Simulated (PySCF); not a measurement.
# A series of related compounds

GIAO PBE0/pcSseg-1 with x2c-TZVPall-2c (s decontracted) on the heavy atoms, X2C, PBE0-D3(BJ)/def2-SVP geometries, gas phase, PySCF. M is the heaviest atom of each compound, L the lightest kind of atom bonded to it; the spin change is spin–orbit less spin-free X2C; one conformer each, equivalent atoms averaged; a dash stands where the basis or a missing run makes a value unusable.

Known, with spin–orbit coupling:
```tsv
compound	M	σ(M), ppm	δ(M), ppm (reference)	L	σ(L), ppm	spin change at L, ppm	size of Vzz(M), au	ρ(M) less the first compound's, bohr⁻³
[Pt(CN)(CO)3]-	Pt	8170	-5783 (PtCl6(2-))	C	85.7	+36.8	0.32	–
```

Task: Fill in the table for: [PtMe(CO)3]-.

Result: 
```
    compound   M  σ(M), ppm  δ(M), ppm (reference)  L  σ(L), ppm  spin change at L, ppm  size of Vzz(M), au  ρ(M) less the first compound's, bohr⁻³
[PtMe(CO)3]-  Pt       8321      -5934 (PtCl6(2-))  C      247.3                  +35.7                0.39                                    +5.4
```

Time and hardware: 4 timed runs behind this (inputs of 9 to 11 atoms) took 2 to 8.9 min of wall time each, on one thread of Arm Neoverse V1 or Intel Xeon Platinum 8488C. The hosts were shared, so the times are rough.
